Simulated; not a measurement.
Reactions of BH$_{4}$NSe (`NB[SeH]`).

Calculated with an electronic-structure code (gas phase, PBE0-D4/def2-TZVP geometries, no zero-point term in ΔE). CCSD(T)/CBS is the MP2 limit (def2-TZVPP, def2-QZVPP) plus CCSD(T) − MP2 in def2-TZVPP, frozen cores. This one scheme is used for every species. Double bonds are as drawn, so ΔE can hold a change between cis and trans. Functionals use def2-TZVPP. For K, Se outer-core shells are correlated without core-valence functions, which leaves a few kJ/mol of doubt a bond. Scalar relativity is left out up to krypton. Each species was taken in one conformer, which may not be the lowest.

```
                                                                    reaction  CCSD(T)/CBS(def2) (kJ/mol)
                                 `NB[SeH]` + `BB(N)O` → `NB(O)[SeH]` + `BBN`                           ?
                             `NB[SeH]` + `[Cl][K]` → `ClB[SeH]` + `[NH2][K]`                         268
             `NB[SeH]` + `C[SiH2]O[SiH2]F` → `NB(F)[SeH]` + `C[SiH2]O[SiH3]`                           ?
                                              `NB[SeH]` + H₂S → `NBS` + H₂Se                          -3
                                              `NB[SeH]` + NH₃ → `NBN` + H₂Se                         -25
                   `NB[SeH]` + `O[SiH2]C(O)O` → `NB(O)[SeH]` + `OC(O)[SiH3]`                           2
`NB[SeH]` + `C=[CH][Al]([CH3])[CH3]` → `C=CB[SeH]` + `[CH3][Al]([CH3])[NH2]`                          -3
                   `NB[SeH]` + `FC(F)C(F)(F)F` → `NBC(F)F` + `FC(F)(F)[SeH]`                          95
                               `NB[SeH]` + `C/N=C\F` → `C/N=C/[SeH]` + `NBF`                           ?
                                       `NB[SeH]` + `OCO` → `OCOB[SeH]` + NH₃                           2
```

Task: Fill in the missing values. (Estimate.)

Result: The calculation gave: `NB[SeH]` + `BB(N)O` → `NB(O)[SeH]` + `BBN`: +10.6 kJ/mol; `NB[SeH]` + `C[SiH2]O[SiH2]F` → `NB(F)[SeH]` + `C[SiH2]O[SiH3]`: +38.7 kJ/mol; `NB[SeH]` + `C/N=C\F` → `C/N=C/[SeH]` + `NBF`: -84.1 kJ/mol.

Largest T1 diagnostic: 0.013, for `C/N=C\F`.

Wall-clock times of runs on species here (2 to 14 atoms): PBE0-D4/def2-TZVPP single point (28 runs), 0.25 to 6.5 s each; MP2/def2-QZVPP single point (20 runs), 9.5 to 42 s each; PBE0-D4/def2-TZVP relaxation (28 runs), 0.6 s to 4 min each; PBE0-D4/def2-TZVP vibrational analysis (24 runs), 2.9 s to 6.1 min each. They ran on 2 to 4 threads of various AMD EPYC, Arm Neoverse and Intel Xeon processors (where recorded). Some hosts were shared, and the program was a development build.
